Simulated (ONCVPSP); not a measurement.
# What the settings do to the ONCV potential of Ac

Base potential:

actinium, optimised norm-conserving Vanderbilt (ONCV), made with ONCVPSP 4.0.1 (PBE, scalar-relativistic). Core [Rn], reference 6d1 7s2. Waves: 7s: rc 3.95 bohr, ncon 4, nbas 9, qcut 1.5 1/bohr, 2 projectors, debl 0.9 Ha; p scattering state at 0.09 Ha: rc 4.35 bohr, ncon 4, nbas 7, qcut 2.3 1/bohr, 1 projector; 6d: rc 3.35 bohr, ncon 4, nbas 8, qcut 3.2 1/bohr, local; f scattering state at 0.4 Ha: rc 3.45 bohr, ncon 4, nbas 7, qcut 3.4 1/bohr, 2 projectors, debl 3.7 Ha. Local part: the d channel. Core correction: Teter function, fcfact 1.5, rcfact 1.75.

In the p channel the program set the typed energies aside and used 0.050 Ha. In the f channel the program set the typed energies aside and used 0.001, 3.701 Ha.

Cutoffs, loose and tight: the cutoffs (Ha) at which the residual kinetic energy of the hardest occupied pseudo-wave falls to 1 and 0.1 mHa per electron. They do not see the model core or the augmentation charge, which bear on the density cutoff. Test errors are all-electron minus pseudo excitation energies from the reference, over the configurations 6d1 7s1; 6d1 7s0; 6d1 7s1.5; 6d1.5 7s1.5. A dash means not determined; rows that change the core or the reference have their own tests. The largest error is taken over the tests solved by every variant that gives reliable tests at all: 6d1 7s1; 6d1 7s1.5; 6d1.5 7s1.5.

For the base: The cutoffs count occupied waves only; projector 2 of the f channel, the hardest unoccupied one, needs 22 Ha at the loose tolerance.

```tsv
change	outcome	cutoff, loose	cutoff, tight	bound ghosts	GHOST(+) flags above zero	largest test error (meV)
base	generated, projector energies reset by the program	3.7 Ha	13 Ha	none	s, p	-66
core correction Teter function, fcfact 2, rcfact 1.75	generated, projector energies reset by the program	3.7 Ha	13 Ha	none	s, p	-79
core correction Teter function, fcfact 3.4, rcfact 1.75	generated, projector energies reset by the program	3.7 Ha	13 Ha	none	s, p	-107
core correction Teter function, fcfact 4, rcfact 1.75	generated, projector energies reset by the program	3.7 Ha	13 Ha	none	s, p	-117
core correction Teter function, fcfact 4.7, rcfact 1.75	generated, projector energies reset by the program	3.7 Ha	13 Ha	none	s, p	-126
core correction Teter function, fcfact 5.4, rcfact 1.75	generated, projector energies reset by the program	3.7 Ha	13 Ha	none	s, p	-134
core correction Teter function, fcfact 6.3, rcfact 1.75	generated, projector energies reset by the program	3.7 Ha	13 Ha	none	s, p	-144
core correction Teter function, fcfact 6.9, rcfact 1.75	generated, projector energies reset by the program	3.7 Ha	13 Ha	none	s, p	-149
core correction Teter function, fcfact 7.6, rcfact 1.75	generated, projector energies reset by the program	3.7 Ha	13 Ha	none	s, p	-155
```

(1) What comes out with this change to the base: core correction Teter function, fcfact 2.7, rcfact 1.75?

## Answers

(1) outcome: generated, projector energies reset by the program; cutoff, loose: 3.7 Ha; cutoff, tight: 13 Ha; bound ghosts: none; GHOST(+) flags above zero: s, p; largest test error (meV): -94.

Reading the sweep of the fcfact (base included, trends over the rows without a ghost): The loose cutoff stays near 3.7 Ha. The median size of the test errors (rows with all tests solved) rises from 40.4 meV at 1.5 to 95.0 meV at 7.6.

Run times: 10 timed runs behind this needed 5.9 to 8.8 s of wall time each (median 6.8 s), on one thread (processor not recorded).
